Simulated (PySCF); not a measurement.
**Quadrupole couplings in (Me)2Zr(OSiH2)2O**

Bonds: Zr1-C2, Zr1-C3, Zr1-O4, Zr1-O8, O4-Si5, Si5-O6, O6-Si7, Si7-O8. C2 carries H9, H10, H11; C3 carries H12, H13, H14; Si5 carries H15, H16; Si7 carries H17, H18.

Calculated values (PySCF 2.14.0): field gradients with picture change, PBE0/pcSseg-1 (x2c-TZVPall-2c with s functions decontracted on Zr), 2c X2C, spin–orbit coupling included (SNSO), no solvent, finite nuclei, structure from PBE0-D3(BJ)/def2-SVP.

Quadrupole moments (barn): 91Zr -0.176, 17O -0.02558. Density functionals give field gradients at transition metals only roughly, most of all for d10 centres.

(1) Give Vzz, the asymmetry η and eQq/h.

(2) What do the heavy atoms' gradients become without picture change?

Results:

(1) 
```
nucleus  atoms  Vzz (au)     η  eQq/h (MHz)
   91Zr    Zr1     1.115  0.18        -46.1
    17O  O4/O8     0.609  0.13        -3.66
    17O     O6     1.070  0.36        -6.43
```

(2) 
```tsv
atoms	with picture change	without
Zr1	1.115	1.119
```

Vzz in au. Without picture change the untransformed operator acts on decoupled orbitals, whose amplitude near the nucleus is too large.

Time and hardware: the PySCF run behind this (18 atoms in its input) took 14 min (wall time) on one thread of AMD EPYC 7571, with a peak memory of 2 GiB. The host was shared with other jobs, which can slow a run.
